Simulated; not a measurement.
Reaction (hydrogenolysis of a C–F bond): `FC/C=C/C(F)F` + H₂ → `C/C=C/C(F)F` + H–F

Program: an electronic-structure code. Geometries: PBE0-D4/def2-TZVP. ΔE: electronic, gas phase. CBS: MP2 limit from def2 TZ/QZ plus the TZ coupled-cluster correction, frozen cores. This one scheme is used for every species. Double bonds are as drawn, so ΔE can hold a change between cis and trans. Each species was taken in one conformer, which may not be the lowest.

`FC/C=C/C(F)F`:

```xyz
12

F    -0.046    2.200    1.175
C    -0.155    0.934    1.703
C    -0.060   -0.115    0.658
C     0.101    0.128   -0.632
C     0.195   -0.942   -1.662
F    -0.011   -2.173   -1.131
F    -0.756   -0.748   -2.619
H     0.640    0.806    2.447
H    -1.117    0.865    2.225
H    -0.135   -1.138    1.014
H     0.180    1.143   -1.006
H     1.165   -0.960   -2.172
```

H₂:

```xyz
2

H    -0.275    0.242    0.070
H     0.275   -0.242   -0.070
```

`C/C=C/C(F)F`:

Cartesian coordinates in Å:
```
C -1.584 -0.872 0.759
C -0.250 -0.244 0.564
C 0.184 0.271 -0.577
C 1.523 0.895 -0.753
F 2.186 0.290 -1.782
F 2.293 0.763 0.355
H -2.145 -0.354 1.543
H -1.477 -1.910 1.086
H -2.177 -0.858 -0.157
H 0.410 -0.214 1.427
H -0.436 0.271 -1.470
H 1.472 1.964 -0.994
```

H–F:

Cartesian coordinates in Å:
```
F -0.395 0.023 0.234
H 0.395 -0.023 -0.234
```

| species | CCSD(T)/CBS(def2) energy (Eh) |
| --- | --- |
| `FC/C=C/C(F)F` | -454.56202 |
| H₂ | -1.17544 |
| `C/C=C/C(F)F` | -355.38421 |
| H–F | -100.39570 |

Work out ΔE.

ΔE = (-355.38421) + (-100.39570) − (-454.56202) − (-1.17544) = -0.04245 Eh = -111.5 kJ/mol.

Largest T1 diagnostic among the species: 0.011.

At CCSD(T), def2-SVP lies +15.4 kJ/mol from the extrapolated value and def2-TZVPP +3.6 kJ/mol. From PBE to PBE0 (25 % exact exchange), in def2-TZVPP and without D4, ΔE moves by −6.5 kJ/mol. Leaving LDA and LC-ωPBE aside and taking each functional with its dispersion term where it has one, the values, not all of them listed here, spread over 18.2 kJ/mol, from PBE-QIDH to BLYP-D4.

Wall times of runs on species here (2 to 12 atoms): BLYP-D4/def2-TZVPP single point (4 runs), 0.1 to 3.2 s each on 2 to 4 threads; PBE0-D4/def2-TZVPP single point (4 runs), 0.05 to 6 s each on 2 to 4 threads; LC-wPBE/def2-TZVPP single point (2 runs), 2.8 to 5.5 s each on 4 threads; PBE0-D4/def2-TZVP relaxation (4 runs), 0.15 to 79 s each on 2 to 4 threads; PBE0-D4/def2-TZVP vibrational analysis (4 runs), 0.15 s to 4.5 min each on 2 to 4 threads; CCSD(T)/def2-TZVPP single point (4 runs), 0.1 s to 12 min each on 2 to 4 threads. The processor was Arm Neoverse V1 (where recorded). Some hosts were shared with other jobs. The program was a development build.
